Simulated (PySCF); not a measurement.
Gas-phase equilibrium of 1 mol NH3, 0.14 mol H2 at 600 K and 1.00 bar, among 8 species (NH, N2, H, H2, N2H2, N, NH3, NH2). Only gases are allowed; each row takes one source of thermochemistry for all species, and Cantera finds the minimum.

Method: PySCF energies (xtb for GFN2) plus ideal-gas RRHO corrections (1 bar). 'Table' is the NASA 1993 thermochemical table (part measured, part estimated). † marks an energy on the PBE0/def2-TZVP geometry and frequencies; other levels use their own. CCSD(T) freezes the core. The species in the table below are closed-shell singlets. CCSD(T) isn't extrapolated to the basis-set limit. The harmonic model lacks anharmonicity and excited electronic states, which grow with temperature; levels with a mode under 35 cm⁻¹ are left out.

Molecules larger than those listed are left out. Table species left out: N2H4.

With table thermochemistry: NH3 0.013, H2 0.76, N2 0.23.

How far does the composition move with the other sources (CCSD(T)/def2-TZVPP†, GFN2-xTB, PBE/def2-SVP, PBE0/def2-SVP†, r2SCAN/def2-TZVP†, LDA/def2-TZVP†)?


```
thermochemistry       x NH3  x H2     x N2
-------------------  ------  ----  -------
table                 0.013  0.76     0.23
CCSD(T)/def2-TZVPP†  0.0040  0.76     0.23
GFN2-xTB               0.88  0.12  2.1e-12
PBE/def2-SVP          0.021  0.75     0.23
PBE0/def2-SVP†         0.22  0.60     0.17
r2SCAN/def2-TZVP†     0.033  0.74     0.22
LDA/def2-TZVP†         0.87  0.12  0.00059
```
The most sensitive of these is N2: it spans a factor of 10^11.0 over these rows; at this temperature one factor of ten is RT ln 10 = 11 kJ/mol.
